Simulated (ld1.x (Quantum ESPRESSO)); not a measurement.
Plane-wave convergence, PAW potential for Pu (Z = 94)

ld1.x (Quantum ESPRESSO) 7.5 input, shortened:

```
&input
   title='Pu', zed=94., rel=1, dft='PZ', iswitch=3,
   config='[Rn] 5f6 6d0 7s0 7p0'
 /
 &inputp
   pseudotype=3, lpaw=.true., tm=.true., lloc=-2, rcloc=1.85,
   nlcc=.true., new_core_ps=.true., rcore=1.00,
   which_augfun='PSQ', rmatch_augfun=0.95
 /
8
7S  1  0   0.00   0.00  2.65  3.25  0.0
7S  1  0   0.00   0.05  2.65  3.25  0.0
7P  2  1   0.00   0.00  3.20  4.45  0.0
7P  2  1   0.00  -0.15  3.20  4.45  0.0
6D  3  2   0.00   0.00  3.45  4.05  0.0
6D  3  2   0.00   0.90  3.45  4.05  0.0
5F  4  3   6.00   0.00  0.85  1.15  0.0
5F  4  3   0.00   2.95  0.85  1.15  0.0
 &test
   configts(1)='5f6 6d0 7s0 7p0'
 /
```

The pseudo-atom Hamiltonian at the reference potential is diagonalised in spherical Bessel functions j_l(qr) that vanish at 20 bohr, with q² up to the cutoff. All-electron valence levels (Ry): 7s -1.0829, 7p -0.7072, 6d -0.9814, 5f -1.1355.

Problem. How do the lowest levels (Ry) of each channel move with the cutoff, and are there ghosts?

Solution.

```json
{"cutoff (Ry)": "8", "s #1": "-4.0370", "s #2": "-1.0828", "s #3": "-0.4370", "p #1": "-1.3880", "p #2": "-0.7072", "d #1": "-0.9812", "f #1": "-0.3267", "f #2": "-0.1874", "Σ f·Δε (mRy)": "4853.8"}
{"cutoff (Ry)": "15", "s #1": "-4.5699", "s #2": "-1.0829", "s #3": "-0.4371", "p #1": "-2.4062", "p #2": "-0.7072", "d #1": "-0.9814", "f #1": "-0.3488", "f #2": "-0.2008", "Σ f·Δε (mRy)": "4721.2"}
{"cutoff (Ry)": "30", "s #1": "-4.5871", "s #2": "-1.0829", "s #3": "-0.4371", "p #1": "-2.4612", "p #2": "-0.7072", "d #1": "-0.9814", "f #1": "-0.4363", "f #2": "-0.2358", "Σ f·Δε (mRy)": "4196.0"}
{"cutoff (Ry)": "45", "s #1": "-4.5880", "s #2": "-1.0829", "s #3": "-0.4371", "p #1": "-2.4619", "p #2": "-0.7072", "d #1": "-0.9814", "f #1": "-0.6839", "f #2": "-0.2707", "Σ f·Δε (mRy)": "2710.2"}
{"cutoff (Ry)": "70", "s #1": "-4.5880", "s #2": "-1.0829", "s #3": "-0.4371", "p #1": "-2.4619", "p #2": "-0.7072", "d #1": "-0.9814", "f #1": "-1.0473", "f #2": "-0.2878", "Σ f·Δε (mRy)": "529.9"}
{"cutoff (Ry)": "100", "s #1": "-4.5880", "s #2": "-1.0829", "s #3": "-0.4371", "p #1": "-2.4619", "p #2": "-0.7072", "d #1": "-0.9814", "f #1": "-1.1334", "f #2": "-0.2903", "Σ f·Δε (mRy)": "13.7"}
{"cutoff (Ry)": "160", "s #1": "-4.5880", "s #2": "-1.0829", "s #3": "-0.4371", "p #1": "-2.4619", "p #2": "-0.7072", "d #1": "-0.9814", "f #1": "-1.1353", "f #2": "-0.2903", "Σ f·Δε (mRy)": "1.8"}
{"cutoff (Ry)": "230", "s #1": "-4.5880", "s #2": "-1.0829", "s #3": "-0.4371", "p #1": "-2.4619", "p #2": "-0.7072", "d #1": "-0.9814", "f #1": "-1.1356", "f #2": "-0.2903", "Σ f·Δε (mRy)": "0.5"}
{"cutoff (Ry)": "400", "s #1": "-4.5880", "s #2": "-1.0829", "s #3": "-0.4371", "p #1": "-2.4619", "p #2": "-0.7072", "d #1": "-0.9814", "f #1": "-1.1356", "f #2": "-0.2903", "Σ f·Δε (mRy)": "0.0"}
```

Result: ghost states, extra bound levels that the all-electron valence spectrum of the same l lacks: s at -62.4 eV, p at -33.5 eV (a true bound ghost makes a file unfit for plane-wave use); 10 mRy is reached at 110 Ry and 1 mRy at 180 Ry.

Test run stopped at test 9 of 9 (negative rho).

Time and hardware: the calculation behind this took 5.5 s on one thread (processor not recorded).
